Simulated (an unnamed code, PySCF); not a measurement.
Reaction R1 + 0.5 R2 → P1, each structure at its B3LYP-D3(BJ)/def2-TZVP stationary point, reached from a drawn start (curvature not checked).
R1, O2Sn (SMILES [O]=[Sn]=[O]) (charge 0, multiplicity 1):
```xyz
3

Sn     0.00003     0.00000     0.00000
O      1.81396    -0.00416     0.00971
O     -1.81390     0.00416    -0.00971
```
P1: O3Sn (SMILES [O]=[Sn]1[O][O]1), charge 0, multiplicity 1.
R2, O2 (SMILES O=O) (charge 0, multiplicity 3):
```json
[
 {"atom": "O", "x (Å)": "0.0000", "y (Å)": "0.0000", "z (Å)": "0.6022"},
 {"atom": "O", "x (Å)": "0.0000", "y (Å)": "0.0000", "z (Å)": "-0.6022"}
]
```

| level | reaction energy (eV) | cost |
|---|---|---|
| HF/def2-SVP | 1.664 | - |
| HF/def2-QZVPP | 1.609 | - |
| SVWN5/def2-TZVPP | 0.827 | ×0.8 |
| PBE/def2-TZVPP | 1.034 | ×1 |
| PBE-D3(BJ)/def2-TZVPP | 1.018 | ×1 |
| PBE-D4/def2-TZVPP | 1.010 | ×1 |
| BLYP/def2-TZVPP | 1.110 | ×1 |
| BLYP-D3(BJ)/def2-TZVPP | 1.074 | ×1 |
| revPBE/def2-TZVPP | 1.135 | ×1 |
| revPBE-D3(BJ)/def2-TZVPP | 1.098 | ×1 |
| r2SCAN/def2-TZVPP | 1.082 | ×1 |
| r2SCAN-D3(BJ)/def2-TZVPP | 1.078 | ×1 |
| r2SCAN-D4/def2-TZVPP | 1.077 | ×1 |
| B97M-V/def2-TZVPP | 0.933 | ×2 |
| B3LYP/def2-TZVPP | 1.148 | ×1 |
| B3LYP-D3(BJ)/def2-TZVPP | 1.118 | ×1 |
| B3LYP-D4/def2-TZVPP | 1.109 | ×1 |
| PBE0/def2-TZVPP | 1.121 | ×1 |
| PBE0-D3(BJ)/def2-TZVPP | 1.107 | ×1 |
| PBE0-D4/def2-TZVPP | 1.101 | ×1 |
| BHLYP/def2-TZVPP | 1.227 | ×1 |
| BHLYP-D3(BJ)/def2-TZVPP | 1.200 | ×1 |
| BHLYP-D4/def2-TZVPP | 1.194 | ×1 |
| M06-2X/def2-TZVPP | 0.949 | - |
| CAM-B3LYP/def2-TZVPP | 1.109 | ×2 |
| CAM-B3LYP-D3(BJ)/def2-TZVPP | 1.095 | ×2 |
| CAM-B3LYP-D4/def2-TZVPP | 1.088 | ×2 |
| wB97X-V/def2-TZVPP | 1.017 | ×2 |
| wB97M-V/def2-TZVPP | 0.945 | ×3 |
| B2PLYP/def2-TZVPP | 1.115 | ×2 |
| B2PLYP-D3(BJ)/def2-TZVPP | 1.099 | ×2 |
| MP2/def2-SVP | 1.271 | - |
| MP2/CBS(def2-TZVPP, def2-QZVPP) | 0.891 | - |
| SCS-MP2/def2-SVP | 1.057 | - |
| SCS-MP2/def2-TZVPP | 0.799 | - |
| CCSD/def2-QZVPP | 0.875 | - |
| CCSD(T)/def2-SVP | 1.119 | ×2 |
| CCSD(T)/def2-TZVPP | 0.860 | ×7 |
| CCSD(T)/def2-QZVPP | 0.809 | ×40* |
| CCSD(T)/CBS(def2-TZVPP, def2-QZVPP) | 0.783 | ×40* |

P less R. No zero-point or thermal terms; singlets are restricted closed shells; open shells are unrestricted; no spin–orbit coupling.

Correlated levels freeze the cores. In cc and def2 sets filled d and f shells under p-block atoms count as core. CBS: X⁻³ extrapolation of the correlation energy, Hartree–Fock from the larger set.

Programs: unnamed code (Gaussian orbitals); PySCF for M06-2X and the D3/D4 terms. All values are computed, each at the level named. Elements past Kr take the def2 small-core potentials, without spin–orbit coupling.

Costs are rough ratios of core time to PBE/def2-TZVPP (about 5 s over the structures, on one shared machine); a dash marks a level with no comparable run of its own. A star marks coupled-cluster runs past 200 virtual orbitals, where the program's memory plan changes under this machine's limit, so their costs aren't comparable with smaller runs.

The unnamed code is a program for electronic structure.
